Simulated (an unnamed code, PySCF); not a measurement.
Ga2(mu-AsH2)2(H)4 (As2Ga2H8), SMILES [GaH2][AsH2].[GaH2][AsH2] (of the two monomers; the molecule is their bridged dimer), neutral, multiplicity 1. Atoms are numbered in the order given.

```xyz
12

Ga     0.7909     1.0320     0.0477
Ga    -0.7909    -1.0320     0.0477
As     0.2225    -3.2253    -0.0911
H      1.5550    -2.7068     0.4394
H     -0.2735    -3.5729     1.3104
H      0.0000     0.0000     1.2288
H      2.3077     0.6605     0.0535
As    -0.2225     3.2253    -0.0911
H     -1.5550     2.7068     0.4394
H      0.2735     3.5729     1.3104
H     -2.3077    -0.6605     0.0535
H      0.0000     0.0000    -1.1351
```

Coordinates come from a PBE0-D3(BJ)/def2-SVP optimisation. The isomer is the one that the SMILES or the coordinates give; other isomers of the formula were not compared.

Two levels are set side by side: PBE-D3(BJ)/def2-SVP (unnamed code) and PBE0-D3(BJ)/def2-SVP (unnamed code). Each level has its own optimised geometry; the coordinates shown are those of the second. Frequencies come from the Hessian of PySCF at each geometry. Differences are taken from unrounded values.

| quantity | PBE0-D3(BJ) |
|---|---|
| mean bond length (Å) | 1.823 |
| bond Ga1–Ga2 (Å) | 2.600 |
| bond Ga1–As8 (Å) | 2.420 |
| bond Ga2–As3 (Å) | 2.420 |
| bond Ga1–H6 (Å) | 1.757 |
| bond Ga1–H7 (Å) | 1.562 |
| bond Ga1–H12 (Å) | 1.758 |
| bond Ga2–H6 (Å) | 1.757 |
| bond Ga2–H11 (Å) | 1.562 |
| bond Ga2–H12 (Å) | 1.758 |
| bond As3–H4 (Å) | 1.525 |
| bond As3–H5 (Å) | 1.527 |
| bond As8–H9 (Å) | 1.525 |
| bond As8–H10 (Å) | 1.527 |
| highest harmonic wavenumber (cm⁻¹) | 2226 |
| mean harmonic wavenumber (cm⁻¹) | 897 |
| zero-point energy (kcal/mol) | 38.48 |

What does PBE-D3(BJ) give, and how far is it from PBE0-D3(BJ)? (Estimate from the structure and the level; the computed values follow.)


```json
[
 {"quantity": "mean bond length (Å)", "PBE-D3(BJ)": "1.839", "PBE-D3(BJ) minus PBE0-D3(BJ)": "0.016"},
 {"quantity": "bond Ga1–Ga2 (Å)", "PBE-D3(BJ)": "2.625", "PBE-D3(BJ) minus PBE0-D3(BJ)": "0.025"},
 {"quantity": "bond Ga1–As8 (Å)", "PBE-D3(BJ)": "2.441", "PBE-D3(BJ) minus PBE0-D3(BJ)": "0.021"},
 {"quantity": "bond Ga2–As3 (Å)", "PBE-D3(BJ)": "2.441", "PBE-D3(BJ) minus PBE0-D3(BJ)": "0.021"},
 {"quantity": "bond Ga1–H6 (Å)", "PBE-D3(BJ)": "1.770", "PBE-D3(BJ) minus PBE0-D3(BJ)": "0.013"},
 {"quantity": "bond Ga1–H7 (Å)", "PBE-D3(BJ)": "1.573", "PBE-D3(BJ) minus PBE0-D3(BJ)": "0.011"},
 {"quantity": "bond Ga1–H12 (Å)", "PBE-D3(BJ)": "1.771", "PBE-D3(BJ) minus PBE0-D3(BJ)": "0.013"},
 {"quantity": "bond Ga2–H6 (Å)", "PBE-D3(BJ)": "1.770", "PBE-D3(BJ) minus PBE0-D3(BJ)": "0.013"},
 {"quantity": "bond Ga2–H11 (Å)", "PBE-D3(BJ)": "1.573", "PBE-D3(BJ) minus PBE0-D3(BJ)": "0.011"},
 {"quantity": "bond Ga2–H12 (Å)", "PBE-D3(BJ)": "1.771", "PBE-D3(BJ) minus PBE0-D3(BJ)": "0.013"},
 {"quantity": "bond As3–H4 (Å)", "PBE-D3(BJ)": "1.541", "PBE-D3(BJ) minus PBE0-D3(BJ)": "0.016"},
 {"quantity": "bond As3–H5 (Å)", "PBE-D3(BJ)": "1.543", "PBE-D3(BJ) minus PBE0-D3(BJ)": "0.016"},
 {"quantity": "bond As8–H9 (Å)", "PBE-D3(BJ)": "1.541", "PBE-D3(BJ) minus PBE0-D3(BJ)": "0.016"},
 {"quantity": "bond As8–H10 (Å)", "PBE-D3(BJ)": "1.543", "PBE-D3(BJ) minus PBE0-D3(BJ)": "0.016"},
 {"quantity": "highest harmonic wavenumber (cm⁻¹)", "PBE-D3(BJ)": "2136", "PBE-D3(BJ) minus PBE0-D3(BJ)": "-89"},
 {"quantity": "mean harmonic wavenumber (cm⁻¹)", "PBE-D3(BJ)": "861", "PBE-D3(BJ) minus PBE0-D3(BJ)": "-37"},
 {"quantity": "zero-point energy (kcal/mol)", "PBE-D3(BJ)": "36.91", "PBE-D3(BJ) minus PBE0-D3(BJ)": "-1.57"}
]
```

GGA bonds tend to be longer and softer than those of functionals with exact exchange. Differences between two approximate levels are no errors against the true value.
